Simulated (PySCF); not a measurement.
Electron correlation in Rn⁺ (radon, charge +1)

[Xe] 4f14 5d10 6s1 6p6, 2S determinant (an excited configuration). Computed with PySCF 2.14 in x2c-TZVPPall with one added diffuse shell each of s, p, d, f type (12s8p7d4f, 99 functions), with scalar relativity by spin-free X2C-1e. Frozen: [Xe] 4f14 5d10; 7 electrons correlated.

| level | correlation energy (mhartree) |
| --- | --- |
| CCSD | -277.79 |
| (T) | -70.19 |
| CCSD(T) | -347.98 |

Diagnostics: T1 = 0.027, D1 = 0.0572, largest double amplitude 0.414.

A double-excitation amplitude exceeds 0.15, a sign of near-degeneracy.

Cost of the coupled-cluster step: roughly 9 core-seconds, for 7 correlated electrons.

Iterations:

```
CC2 = 0
CCSD nocc = (np.int64(4), np.int64(3)), nmo = (60, 60)
frozen orbitals [[0, 1, 2, 3, 4, 5, 6, 7, 8, 9, 10, 11, 12, 13, 14, 15, 16, 17, 18, 19, 20, 21, 22, 23, 24, 25, 26, 27, 28, 29, 30, 31, 32, 33, 34, 35, 36, 37, 38], [0, 1, 2, 3, 4, 5, 6, 7, 8, 9, 10, 11, 12, 13, 14, 15, 16, 17, 18, 19, 20, 21, 22, 23, 24, 25, 26, 27, 28, 29, 30, 31, 32, 33, 34, 35, 36, 37, 38]]
max_cycle = 100
direct = 0
conv_tol = 1e-08
conv_tol_normt = 1e-06
diis_space = 8
diis_start_cycle = 0
Init t2, MP2 energy = -0.167955195947702
Init E_corr(UCCSD) = -0.167955195947721
cycle = 1  E_corr(UCCSD) = -0.20344350567049  dE = -0.0354883097  norm(t1,t2) = 0.221408
cycle = 2  E_corr(UCCSD) = -0.22615325216256  dE = -0.0227097465  norm(t1,t2) = 0.191775
cycle = 3  E_corr(UCCSD) = -0.291664862514631  dE = -0.0655116104  norm(t1,t2) = 0.159027
cycle = 4  E_corr(UCCSD) = -0.249214746968577  dE = 0.0424501155  norm(t1,t2) = 0.0757703
cycle = 5  E_corr(UCCSD) = -0.254109324628903  dE = -0.00489457766  norm(t1,t2) = 0.10671
cycle = 6  E_corr(UCCSD) = -0.272245721224529  dE = -0.0181363966  norm(t1,t2) = 0.091681
cycle = 7  E_corr(UCCSD) = -0.288604246484998  dE = -0.0163585253  norm(t1,t2) = 0.0244268
cycle = 8  E_corr(UCCSD) = -0.275195548751899  dE = 0.0134086977  norm(t1,t2) = 0.0524284
cycle = 9  E_corr(UCCSD) = -0.27600175720469  dE = -0.000806208453  norm(t1,t2) = 0.0133877
cycle = 10  E_corr(UCCSD) = -0.277896948700457  dE = -0.0018951915  norm(t1,t2) = 0.00905149
cycle = 11  E_corr(UCCSD) = -0.277811457179808  dE = 8.54915206e-05  norm(t1,t2) = 0.00058794
cycle = 12  E_corr(UCCSD) = -0.277797630232715  dE = 1.38269471e-05  norm(t1,t2) = 9.07757e-05
cycle = 13  E_corr(UCCSD) = -0.277793180071924  dE = 4.45016079e-06  norm(t1,t2) = 2.63308e-05
cycle = 14  E_corr(UCCSD) = -0.277792458706271  dE = 7.21365653e-07  norm(t1,t2) = 4.03517e-06
cycle = 15  E_corr(UCCSD) = -0.277792504565576  dE = -4.58593054e-08  norm(t1,t2) = 2.5264e-07
cycle = 16  E_corr(UCCSD) = -0.27779249076315  dE = 1.3802426e-08  norm(t1,t2) = 1.12192e-07
cycle = 17  E_corr(UCCSD) = -0.277792484806371  dE = 5.95677879e-09  norm(t1,t2) = 4.34557e-08
UCCSD converged
E(UCCSD) = -23555.30280631841  E_corr = -0.2777924848063713
UCCSD(T) correction = -0.0701857588273325
```
